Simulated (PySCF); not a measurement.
Field gradients from PBE0/pcSseg-1 densities (PySCF, non-relativistic) at GFN2-xTB geometries, isolated species, one conformer each; χzz is the principal value of largest magnitude, with Q(14N) = 0.02044 b, Q(17O) = −0.0256 b. GFN2-xTB bond lengths can be off by several hundredths of an ångström, more for odd bonds, and the gradients follow them. These gradients aren't converged with respect to the basis.

(1) These 14N couplings (χzz in MHz, η) are listed in rising order: (-5.580, 0.09); (-5.285, 0.39); (-5.059, 0.37); (-4.749, 0.17); (-4.358, 0.34); (1.972, 0.45). Assign them to: the silicon-bound nitrogen of `C#CCN[SiH2][SiH2]C(F)(F)F`; the silicon-bound nitrogen of `CN[SiH2]C([SiH3])[SiH3]`; the nitrogen bonded to 2 Si of `C=C(C)C#C[Si@@H](C)[N-][SiH3]`; the silicon-bound nitrogen of `C[Si@@](N)([SiH3])C[SiH3]`; the cyano nitrogen of `CCO[Si@@H]([SiH3])C#N`; the pyridine-type nitrogen of `CCc1scnc1Cl`.

(2) These 17O couplings (χzz in MHz, η) are listed in rising order: (-10.32, 0.05); (-9.653, 0.39); (-8.860, 0.51); (-6.736, 0.15). Assign them to: O5 (silanol oxygen) in `[CH3:1][CH2:2][O:3][Si@@H:4]([OH:5])[C@@H:6]1[CH2:7][CH2:8][NH:9]1`; the siloxane oxygen of `C[SiH2]O[Si@H](C)C#N`; O10 (acid hydroxyl oxygen) in `[N:1]#[C:2][Si@H:3]([CH:4]=[O:5])/[CH:6]=[CH:7]\[C:8](=[O:9])[OH:10]`; the ring oxygen of `C#Cc1ncon1`.

Answers

(1) -5.580 MHz, η 0.09: the cyano nitrogen of `CCO[Si@@H]([SiH3])C#N`; -5.285 MHz, η 0.39: the silicon-bound nitrogen of `C#CCN[SiH2][SiH2]C(F)(F)F`; -5.059 MHz, η 0.37: the silicon-bound nitrogen of `CN[SiH2]C([SiH3])[SiH3]`; -4.749 MHz, η 0.17: the pyridine-type nitrogen of `CCc1scnc1Cl`; -4.358 MHz, η 0.34: the silicon-bound nitrogen of `C[Si@@](N)([SiH3])C[SiH3]`; 1.972 MHz, η 0.45: the nitrogen bonded to 2 Si of `C=C(C)C#C[Si@@H](C)[N-][SiH3]`.

(2) -10.32 MHz, η 0.05: the ring oxygen of `C#Cc1ncon1`; -9.653 MHz, η 0.39: O10 (acid hydroxyl oxygen) in `[N:1]#[C:2][Si@H:3]([CH:4]=[O:5])/[CH:6]=[CH:7]\[C:8](=[O:9])[OH:10]`; -8.860 MHz, η 0.51: O5 (silanol oxygen) in `[CH3:1][CH2:2][O:3][Si@@H:4]([OH:5])[C@@H:6]1[CH2:7][CH2:8][NH:9]1`; -6.736 MHz, η 0.15: the siloxane oxygen of `C[SiH2]O[Si@H](C)C#N`.

All sites together:

```
nucleus                                                                                                site  Vzz (au)     η  χzz (MHz)
    14N                                             the silicon-bound nitrogen of C#CCN[SiH2][SiH2]C(F)(F)F    -1.100  0.39     -5.285
    14N                                               the silicon-bound nitrogen of CN[SiH2]C([SiH3])[SiH3]    -1.053  0.37     -5.059
    14N                                        the nitrogen bonded to 2 Si of C=C(C)C#C[Si@@H](C)[N-][SiH3]     0.411  0.45      1.972
    14N                                             the silicon-bound nitrogen of C[Si@@](N)([SiH3])C[SiH3]    -0.907  0.34     -4.358
    14N                                                         the cyano nitrogen of CCO[Si@@H]([SiH3])C#N    -1.162  0.09     -5.580
    14N                                                           the pyridine-type nitrogen of CCc1scnc1Cl    -0.989  0.17     -4.749
    17O           O5 (silanol oxygen) in [CH3:1][CH2:2][O:3][Si@@H:4]([OH:5])[C@@H:6]1[CH2:7][CH2:8][NH:9]1     1.473  0.51     -8.860
    17O                                                         the siloxane oxygen of C[SiH2]O[Si@H](C)C#N     1.120  0.15     -6.736
    17O  O10 (acid hydroxyl oxygen) in [N:1]#[C:2][Si@H:3]([CH:4]=[O:5])/[CH:6]=[CH:7]\[C:8](=[O:9])[OH:10]     1.605  0.39     -9.653
    17O                                                                       the ring oxygen of C#Cc1ncon1     1.715  0.05     -10.32
```

Timing: 10 timed runs behind this (PBE0/pcSseg-1 NMR shielding; inputs of 9 to 22 atoms) took 6.9 s to 3.8 min of wall time each (median 93 s), on one thread of various Arm Neoverse and Intel Xeon processors. The hosts were shared with other jobs, which can slow a run.
